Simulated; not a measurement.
Input (PBE0/def2-TZVPD):

Input:
```yaml
crystal:
  periodic: [false, false, false]
  atoms:
    - {symbol: Si, position_ang: [-0.00084749, -0.02387759, -0.79962295]}
    - {symbol: C, position_ang: [0.63117427, 0.02625407, 0.93227340]}
    - {symbol: C, position_ang: [-0.62919679, 0.02946031, 0.93351348]}
basis:
  gaussian:
    orbitals: def2-TZVPD
hamiltonian:
  xc: {name: PBE0}
total_charge: -1
magnetization: {spin_polarized: true, initial_magnetization: 1}
```

Output:

```
Functional definition: PBE0
integrals: 0.03 GiB planned
644 factors; their error is unknown
mean field: 0.41 GiB planned
mean field evaluation 1: about -9940.3198 eV, gradient 2.0e1 eV
mean field evaluation 2: about -9931.7098 eV, gradient 4.2e1 eV
mean field evaluation 4: about -9942.6267 eV, gradient 1.1e0 eV
mean field evaluation 8: about -9942.6505 eV, gradient 2.1e-2 eV
mean field evaluation 16: about -9942.6505 eV, gradient 5.2e-5 eV
mean field -9942.65048352 eV, -365.3856658988 hartree, gradient 3.0e-5 eV, S^2 0.758965; 1 other end points of the search recorded, 0 dependent functions left out
reference -9942.65050854 eV, -365.3856668183 hartree; 14, 13 occupied and 103, 104 virtual orbitals, 644 factors
Total energy: -9942.65050854 eV, -365.3856668183 hartree
```
